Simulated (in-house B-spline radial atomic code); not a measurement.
Response and correlation of Ra58+

Closed shell [Ar] 3d10 4s2. Computed with a B-spline radial code for spherical atoms: Dirac-Hartree-Fock, relativistic RPA (time-dependent Dirac-Hartree-Fock) for the response and second-order many-body perturbation theory for correlation, no-pair Dirac-Coulomb Hamiltonian, finite nucleus.

```
multipole (bohr³, bohr⁵, bohr⁷)   uncoupled  coupled RPA
                         dipole    0.011734            ?
                     quadrupole  0.00042524   0.00045217
                       octupole  3.2636e-05   3.4231e-05
```

What is the coupled dipole polarisability?

0.012781 atomic units, +9 % against the uncoupled value.

Which subshells carry the dipole polarisability?

4s1/2 95.8 %, 3d5/2 2.0 %, 3d3/2 1.3 %.

What does the dipole shielding factor come to?

The dipole shielding factor is 0.340, against the exact N/Z = 30/88 = 0.341 of the non-relativistic theorem.

Dipole polarisability at imaginary frequency:

```csv
u (Eh),α(iu) (bohr³)
0,0.01278
9.06,0.006427
22.7,0.002878
45.3,0.00146
68,0.001029
90.6,0.0008034
136,0.0005387
181,0.0003849
227,0.0002848
317,0.0001738
453,9.736e-05
680,4.822e-05
906,2.878e-05
1360,1.358e-05
2270,5.124e-06
4530,1.337e-06
```

What dispersion coefficients follow for two such ions (the dispersion part alone)?

C6 = (3/π)∫α(iu)²du = 0.00126 hartree·bohr⁶ and C8 = 0.0003514 hartree·bohr⁸.

Lowest J = 1 odd-parity excitations:

| energy (eV) | oscillator strength | leading channel | weight |
| --- | --- | --- | --- |
| 127.3 | 0.131 | 4s1/2 → p1/2 | 0.996 |
| 394.88 | 1.23 | 4s1/2 → p3/2 | 0.996 |
| 1652 | 0.224 | 4s1/2 → p1/2 | 1.0 |
| 1772.8 | 0.148 | 4s1/2 → p3/2 | 1.0 |
| 2415.7 | 0.066 | 4s1/2 → p1/2 | 1.0 |
| 2482.2 | 0.0609 | 4s1/2 → p3/2 | 1.0 |
| 2670.4 | 0.179 | 3d3/2 → p1/2 | 0.999 |
| 2770.9 | 0.229 | 3d5/2 → p3/2 | 0.998 |

Second-order correlation energy by the highest angular momentum of the excited pair (hartree): s -0.03263, p -0.2881, d -0.5171, f -0.6566, g -0.2009, h -0.08617, i -0.03873, k -0.01956.

What is the second-order correlation energy at the partial-wave limit?

The listed waves sum to -1.8397 hartree; extrapolating the increments as (l + 1/2)⁻⁴ gives -1.8797 hartree, -1.7 eV per electron.

Time and hardware: the calculation behind this took 4.1 s of wall time on one thread (processor not recorded).
